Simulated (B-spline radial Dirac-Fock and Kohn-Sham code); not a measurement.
# Fm⁴⁺: non-radiative channels of the M5 vacancy

System: the Fm⁴⁺ ion in the configuration [Rn] 5f10.

Input of the calculation (task.json; shells as n, l, electrons):

```json
{"items": [{
  "Z": 100,
  "q": 4,
  "cfg": [[1, 0, 2], [2, 0, 2], [2, 1, 6], [3, 0, 2], [3, 1, 6], [3, 2, 10], [4, 0, 2], [4, 1, 6], [4, 2, 10], [4, 3, 14], [5, 0, 2], [5, 1, 6], [5, 2, 10], [5, 3, 10], [6, 0, 2], [6, 1, 6]],
  "A": 257,
  "rrms": 5.8852,
  "do": ["binding", "quiet", "decay"],
  "holes": ["K", "L1", "L2", "L3", "M1", "M2", "M3", "M4", "M5", "N1", "N2", "N3", "N4", "N5", "N6", "N7"]
}]}
```

Command: `python xray_run.py task.json out`

Model: a relativistic independent-particle model: LDA orbitals of the hole state, radiative multipoles to third order, Auger rates from the Coulomb interaction with a continuum orbital, Dirac-Fock energies. Program: a radial B-spline solver. Kinetic energies are configuration averages from the vacuum level; the two-hole energies are estimated from single-hole states.

```tsv
transition	kinetic energy (eV)	width (meV)	share (%)
M5-N1N5	1431.3	132	3.0
M5-N2N5	1629.0	132	3.0
M5-N1N7	1860.0	80.0	1.8
M5-N3N5	2010.0	184	4.2
M5-N2N7	2058.6	55.4	1.3
M5-N4N5	2318.4	269	6.1
M5-N5N5	2386.2	293	6.7
M5-N4N7	2748.7	167	3.8
M5-N5N6	2798.1	261	6.0
M5-N5N7	2818.8	424	9.7
M5-N5O2	3030.8	32.7	0.7
M5-N5O3	3129.1	46.4	1.1
M5-N4O5	3203.6	37.2	0.9
M5-N6N7	3227.6	766	17.5
M5-N7N7	3246.8	521	11.9
M5-N5O4	3255.2	55.8	1.3
M5-N5O5	3270.6	102	2.3
M5-N5O7	3412.7	36.4	0.8
M5-N6O5	3683.8	33.8	0.8
M5-N7O4	3686.8	31.7	0.7
M5-N7O5	3702.0	68.2	1.6
M5-N6O7	3826.3	50.8	1.2
M5-N7O6	3841.8	63.2	1.4
M5-N7O7	3844.3	78.0	1.8
```

The listed channels hold 90 % of the non-radiative rate. Summed by principal shells, of 4.37 eV in all: MNN 78.6 %, MNO 19.4 %, MOO 1.3 %, MNP 0.7 %.
